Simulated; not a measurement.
`C[CH](C)[Ga]([SH])[SH]` + `[OH][GeH]([OH])[F]` → `C[CH](C)[Ga]([OH])[SH]` + `[OH][GeH]([F])[SH]`  (redistribution)

Computed with an electronic-structure code on PBE0-D4/def2-TZVP structures; ΔE is electronic, products minus reactants. CCSD(T)/CBS is the MP2 limit (def2-TZVPP, def2-QZVPP) plus CCSD(T) − MP2 in def2-TZVPP, frozen cores. DFT in def2-TZVPP. B3LYP here is the variant with VWN-RPA as its local correlation; programs differ in this. For Ga, Ge outer-core shells are correlated without core-valence functions, which leaves a few kJ/mol of doubt a bond. Scalar relativity is left out up to krypton. Each species was taken in one conformer, which may not be the lowest.

```tsv
level	ΔE (kcal/mol)	difference from CCSD(T)/CBS
PBE-D4	6.5	-1.3
ωB97M-V	7.5	-0.3
B2PLYP	7.2	-0.6
B3LYP	6.6	-1.2
HF/def2-TZVPP	9.2	1.4
CCSD(T)/def2-TZVPP	8.0	0.2
MP2/def2-QZVPP	8.1	0.3
SCS-MP2/def2-QZVPP	7.8	0.0
MP2/CBS(def2)	8.1	0.3
CCSD/CBS(def2)	7.9	0.1
CCSD(T)/CBS	7.8	0
```

Largest T1 diagnostic among the species: 0.012.

In def2-TZVPP, CCSD(T) changes the Hartree–Fock value by −1.2 kcal/mol (the triples alone add −0.1 kcal/mol) and MP2 changes it by −1.0 kcal/mol. From PBE to PBE0 (25 % exact exchange), in def2-TZVPP and without D4, ΔE moves by +1.2 kcal/mol.

CCSD(T)/CBS has its own doubt, a few kJ/mol and more with outer-core shells, so smaller differences from it don't rank the levels.

Wall times of runs on species here (7 to 15 atoms): PBE0-D4/def2-TZVPP single point (4 runs), 2.1 to 9.5 s each on 2 threads, plus one NVIDIA H100 GPU for 2 of the runs; PBE0-D4/def2-TZVP vibrational analysis (3 runs), 80 s to 3.3 min each on 2 threads, plus one NVIDIA H100 GPU for one of the runs. They ran on AMD EPYC 7R13 or Arm Neoverse V1 (where recorded). Some hosts and some GPUs were shared, and the program was a development build.
